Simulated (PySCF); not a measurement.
## Telling isomers of C6H6F3OP apart by NMR

How the numbers were obtained: shielding tensors at PBE0/pcSseg-1 (GIAO), geometry from GFN2-xTB, in PySCF 2.14 (single conformer, isolated molecule, rapidly exchanging positions averaged, non-relativistic).

Scale: $^{1}$H, $^{13}$C vs TMS (reference shieldings calculated alike). Splittings of carbon signals by F and P are missing where no couplings were computed. Where no couplings were computed, multiplicities follow the n + 1 count of equivalent neighbours, and m marks all less simple cases (inequivalent or close neighbours, rings, F or P nearby). Shifts are as computed. Against solution values, carbons near 30 ppm lie about +3 ppm off and those near 130 ppm about +5 ppm. Of 1211 compounds with measured shifts, 218 miss one by over three times the rms of a fit or turn the order of signals round; such compounds aren't used in these exercises.

(1) Tabulate the signals of `CC#C[P@](C)(=O)C(F)=C(F)F`, `CP(c1ccco1)C(F)(F)F`, `O=[P@H]1C=C[C@H](C(F)(F)F)C=C1` and their relative energies.

(2) What is the quickest way to tell CP(c1ccco1)C(F)(F)F from O=[P@H]1C=C[C@H](C(F)(F)F)C=C1?

(3) What is the quickest way to tell CC#C[P@](C)(=O)C(F)=C(F)F from O=[P@H]1C=C[C@H](C(F)(F)F)C=C1?

(4) What is the quickest way to tell CC#C[P@](C)(=O)C(F)=C(F)F from CP(c1ccco1)C(F)(F)F?

Answers

(1) 
```json
{"SMILES": "CC#C[P@](C)(=O)C(F)=C(F)F", "carbon types": "4×C 2×CH3", "δC": "171.1, 141.0, 108.5, 80.6, 20.2, 5.2", "δH": "2.16 (s, 3H), 1.68 (m, 3H)", "E rel. (kcal/mol)": "48.2"}
{"SMILES": "CP(c1ccco1)C(F)(F)F", "carbon types": "2×C 3×CH 1×CH3", "δC": "152.1, 150.8, 141.2, 125.7, 119.3, 6.9", "δH": "7.72 (m, 1H), 7.26 (m, 1H), 6.84 (m, 1H), 1.91 (m, 3H)", "E rel. (kcal/mol)": "2.7"}
{"SMILES": "O=[P@H]1C=C[C@H](C(F)(F)F)C=C1", "carbon types": "1×C 5×CH", "δC": "143.9, 142.3, 134.8, 48.2", "δH": "7.88 (m, 1H), 7.03 (m, 2H), 6.88 (m, 2H), 3.85 (m, 1H)", "E rel. (kcal/mol)": "0.0"}
```

Energies are electronic energies at PBE0/pcSseg-1 on these geometries, without zero-point or thermal terms, each for the one conformer computed, which needn't be the lowest.

(2) Count the carbon signals: 6 against 4. The first has a methyl carbon bonded to P (CH3) at 6.9 ppm, the second an allylic sp3 CH at 48.2 ppm. Their most deshielded carbons lie at 152.1 and 143.9 ppm.

(3) Count the carbon signals: 6 against 4. The first has a methyl carbon bonded to P (CH3) at 20.2 ppm, the second an alkene CH at 143.9 ppm. Their most deshielded carbons lie at 171.1 and 143.9 ppm. In the proton spectra the most deshielded non-exchanging signals are 2.16 (s, 3H) and 7.88 (m, 1H).

(4) Both give the same number of carbon signals, but DEPT or the intensities differ. The first has an alkyne carbon (C) at 80.6 ppm, the second an aromatic CH next to the ring oxygen at 150.8 ppm. Their most deshielded carbons lie at 171.1 and 152.1 ppm. In the proton spectra the most deshielded non-exchanging signals are 2.16 (s, 3H) and 7.72 (m, 1H).

Timing: 3 timed runs behind this (PBE0/pcSseg-1 NMR shielding; inputs of 17 atoms) needed 2 to 2.2 min of wall time each, on one thread (processor not recorded).
